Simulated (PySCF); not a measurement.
# Two-photon absorption: `S=Cc1ccco1`, C₅H₄OS

Geometry:
```tsv
atom	x (Å)	y (Å)	z (Å)
S1	2.932	1.126	0.595
C2	1.953	-0.084	0.112
C3	0.526	-0.036	0.063
C4	-0.403	0.938	0.371
C5	-1.675	0.377	0.109
C6	-1.435	-0.897	-0.339
O7	-0.125	-1.153	-0.370
H8	2.368	-1.051	-0.217
H9	-0.159	1.932	0.740
H10	-2.649	0.846	0.233
H11	-2.092	-1.702	-0.660
```

Level of theory: PySCF, TDDFT CAM-B3LYP/def2-TZVPD excited states, vertical, gas phase. Geometry: PBE0-D3(BJ)/def2-SVP.

Problem. Give the one- and two-photon strengths of the lowest singlets.

Solution. δ for parallel linear polarisation; σ at the peak of a Lorentzian of half width 0.1 eV, single beam; Ω is circular over linear.
| state | E (eV) | f | photon λ (nm) | δ (au) | σ (GM) | Ω | main |
| --- | --- | --- | --- | --- | --- | --- | --- |
| S1 | 2.20 | 0.000 | 1127 | 0.5 | 0.00 | 1.50 | HOMO→LUMO 0.97 |
| S2 | 3.91 | 0.459 | 634 | 547 | 3.07 | 0.60 | HOMO−1→LUMO 0.97 |
| S3 | 5.55 | 0.013 | 447 | 793 | 8.95 | 0.76 | HOMO−2→LUMO 0.93 |
| S4 | 6.11 | 0.062 | 406 | 313 | 4.27 | 1.22 | HOMO→LUMO+3 0.46, HOMO→LUMO+1 0.33 |
| S5 | 6.21 | 0.014 | 399 | 21.9 | 0.31 | 1.50 | HOMO−1→LUMO+1 0.88 |
| S6 | 6.33 | 0.016 | 392 | 138 | 2.02 | 1.46 | HOMO→LUMO+2 0.43, HOMO→LUMO+3 0.23 |

Among these, the strongest one-photon state is S2, the strongest two-photon state S3, with a dipole change of 4.5 D (relaxed, norm of the difference vector).

Time and hardware: the PySCF run behind this (11 atoms in its input) needed 82 s of wall time on one thread of Arm Neoverse V1. The host was shared with other jobs.
